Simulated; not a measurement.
All-electron atom: Ra IV in [Hg] 6p3 5f2 (not the ground configuration).

Calculated with a radial shooting solver on a logarithmic mesh with Libxc functionals: Dirac Kohn-Sham, XLYP, spin-unpolarised, spherical densities, finite nucleus; open shells are shared between the two j in proportion to 2j + 1; Fermi nuclear charge, rms radius 5.7211 fm.

Energy parts (eV):
total: -681313.39
kinetic: 815254.82
electron-nucleus: -1739625.26
Hartree: 255120.50
exchange-correlation: -12063.45

Orbitals (lengths in bohr, moments of r in powers of bohr; <r^-3> diverges for s and p1/2):
orbital,occ.,eigenvalue (eV),<r^-3>,<r>,small-component weight
1s1/2,2,-103939.8,-,0.01457,1.15e-01
2s1/2,2,-19103.48,-,0.06046,2.68e-02
2p1/2,2,-18409.33,-,0.04920,2.70e-02
2p3/2,4,-15333.16,30090,0.05889,2.32e-02
3s1/2,2,-4755.083,-,0.1572,9.15e-03
3p1/2,2,-4436.718,-,0.1480,9.10e-03
3p3/2,4,-3736.521,7321,0.1655,8.00e-03
3d3/2,4,-3218.658,1296,0.1431,7.89e-03
3d5/2,6,-3073.421,1022,0.1484,7.60e-03
4s1/2,2,-1183.591,-,0.3438,3.25e-03
4p1/2,2,-1041.589,-,0.3429,3.16e-03
4p3/2,4,-863.3265,1879,0.3786,2.73e-03
4d3/2,4,-633.3231,308.4,0.3778,2.52e-03
4d5/2,6,-600.2037,237.0,0.3888,2.42e-03
4f5/2,6,-299.0820,56.32,0.3850,2.07e-03
4f7/2,8,-290.8475,52.99,0.3906,2.03e-03
5s1/2,2,-264.0781,-,0.7324,9.84e-04
5p1/2,2,-211.1735,-,0.7681,8.94e-04
5p3/2,4,-172.0370,409.7,0.8497,7.53e-04
5d3/2,4,-95.1493,52.60,0.9798,5.66e-04
5d5/2,6,-89.6081,39.79,1.011,5.35e-04
5f5/2,0.857143,-18.2512,2.615,1.959,1.59e-04
5f7/2,1.14286,-17.8984,2.384,2.005,1.52e-04
6s1/2,2,-57.6639,-,1.657,2.23e-04
6p1/2,1,-43.2971,-,1.862,1.76e-04
6p3/2,2,-37.1663,63.23,2.076,1.43e-04

The highest occupied level is 5f7/2 at -17.898 eV. The electron density at the nucleus is 4.437e+06 e/bohr^3. Summed over all electrons, <r^2> = 52.38 bohr^2, which gives a Langevin (diamagnetic) susceptibility term of -41.5 x 10^-6 cm^3/mol. The density falls to 0.001 e/bohr^3 at r = 3.92 bohr.

The calculation behind this took 0.27 s of wall time on one thread (processor not recorded).
